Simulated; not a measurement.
Reaction (ligand exchange at the Si–N bond): `N[SiH3]` + `C[O][AlH][SH]` → `C[O][AlH][S][SiH3]` + NH₃

Gas-phase electronic energies from the program, PBE0-D4/def2-TZVP geometries. CBS: MP2 limit from def2 TZ/QZ plus the TZ coupled-cluster correction, frozen cores. This one scheme is used for every species. DFT in def2-TZVPP. B3LYP here is the variant with VWN-RPA as its local correlation; programs differ in this. Each species was taken in one conformer, which may not be the lowest.

(1) Is it downhill or uphill in electronic energy at CCSD(T)/CBS, and by how much? (An estimate is asked.)

(2) What do these levels give: r2SCAN-D4, PBE0-D4, B3LYP-D4, B3LYP, HF/def2-TZVPP, CCSD/def2-TZVPP, CCSD(T)/def2-TZVPP, HF/def2-QZVPP, SCS-MP2/def2-QZVPP, HF/CBS(def2), MP2/CBS(def2), CCSD/CBS(def2)? (Estimate.)

Largest T1 diagnostic among the species: 0.012.

Answers

(1) Computed: Downhill: ΔE = -0.21 eV.

(2) The calculation gave: r2SCAN-D4 -0.22, PBE0-D4 -0.26, B3LYP-D4 -0.19, B3LYP -0.09, HF/def2-TZVPP -0.05, CCSD/def2-TZVPP -0.15, CCSD(T)/def2-TZVPP -0.18, HF/def2-QZVPP -0.04, SCS-MP2/def2-QZVPP -0.17, HF/CBS(def2) -0.04, MP2/CBS(def2) -0.24, CCSD/CBS(def2) -0.18 eV.

The D4 term adds −0.10 eV with B3LYP and −0.06 eV with PBE0; it sums over pairs of atoms, weighted by their polarisabilities, and B3LYP, whose exchange is more repulsive, gets the larger term. In def2-TZVPP, CCSD(T) changes the Hartree–Fock value by −0.13 eV (the triples alone add −0.03 eV) and MP2 changes it by −0.16 eV.

Wall-clock times of runs on species here (4 to 12 atoms): PBE0-D4/def2-TZVPP single point (4 runs), 0.46 to 4.3 s each; r2SCAN-D4/def2-TZVPP single point (4 runs), 1.2 to 6.5 s each; PBE0-D4/def2-TZVP vibrational analysis (3 runs), 7.5 to 54 s each; CCSD(T)/def2-QZVPP single point (2 runs), 10 to 49 s each. They ran on 2 to 4 threads of various AMD EPYC and Arm Neoverse processors (where recorded). Some hosts were shared, and the program was a development build.
